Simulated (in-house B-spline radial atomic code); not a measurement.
Radial electron density of neutral californium, [Rn] 5f10 7s2. Level of theory: scalar-relativistic (X2C) B3LYP, spin-polarised, spherical fractional occupations, Fermi nucleus of rms radius 5.84348 fm; calculated with an all-electron radial atomic-structure program (B-spline basis).

Caution: exact exchange at fractional occupations of open shells leaves self-interaction of up to several eV.

One-electron X2C: radii and densities carry no picture-change correction, so inner-shell <1/r> comes out high (for 1s by about 2 % at Z = 33, 5 % at 54, 10 % at 75, 30 % at 118) and <r> low.

Columns: r (bohr), 4πr²n(r) (electrons per bohr), bar.

```
0.000204    9.487 ##
0.000259    12.62 ###
0.000328    16.56 ####
0.000415    21.51 #####
0.000527    27.83 ######
0.000667    35.59 ########
0.000846    45.21 ##########
 0.00107    56.69 #############
 0.00136    70.53 ################
 0.00172    86.03 ###################
 0.00218    103.2 #######################
 0.00277      121 ###########################
 0.00351    137.4 ###############################
 0.00444    150.2 ##################################
 0.00563    157.2 ###################################
 0.00714    156.2 ###################################
 0.00905    147.3 #################################
  0.0115    134.4 ##############################
  0.0145    125.7 ############################
  0.0184    130.3 #############################
  0.0233    152.1 ##################################
  0.0296    181.8 #########################################
  0.0375    196.8 ############################################
  0.0475    183.2 #########################################
  0.0602    158.1 ###################################
  0.0763    158.9 ####################################
  0.0967    185.1 #########################################
   0.123    183.3 #########################################
   0.155    140.9 ###############################
   0.197    121.3 ###########################
    0.25    140.2 ###############################
   0.316    124.2 ############################
   0.401    73.37 ################
   0.508    49.85 ###########
   0.644    47.13 ###########
   0.816    36.14 ########
    1.03     23.5 #####
    1.31    15.33 ###
    1.66    9.099 ##
    2.11    4.247 #
    2.67    1.818 
    3.38   0.9434 
    4.29   0.5474 
    5.44   0.2547 
    6.89  0.07871 
    8.73  0.01435 
    11.1 0.001343 
      14 6.486e-05
```

On this grid the curve has 4 maxima, near 0.00563, 0.0375, 0.0967, 0.25 bohr.

The 7s down radial function P(r) = rR(r), positive near the nucleus:

| r (bohr) | P |
| --- | --- |
| 0.000204 | 0.01398 |
| 0.000328 | 0.01844 |
| 0.000527 | 0.02383 |
| 0.000846 | 0.03018 |
| 0.00136 | 0.03726 |
| 0.00218 | 0.04401 |
| 0.00351 | 0.04825 |
| 0.00563 | 0.04555 |
| 0.00905 | 0.02954 |
| 0.0145 | -0.004052 |
| 0.0233 | -0.04621 |
| 0.0375 | -0.05665 |
| 0.0602 | 0.01038 |
| 0.0967 | 0.08271 |
| 0.155 | -0.019 |
| 0.25 | -0.103 |
| 0.401 | 0.1206 |
| 0.644 | 0.03569 |
| 1.03 | -0.2535 |
| 1.66 | 0.05289 |
| 2.67 | 0.5042 |
| 4.29 | 0.4981 |
| 6.89 | 0.2002 |
| 11.1 | 0.02667 |

Timing: the run behind this took 0.58 s of wall time on one thread (processor not recorded).
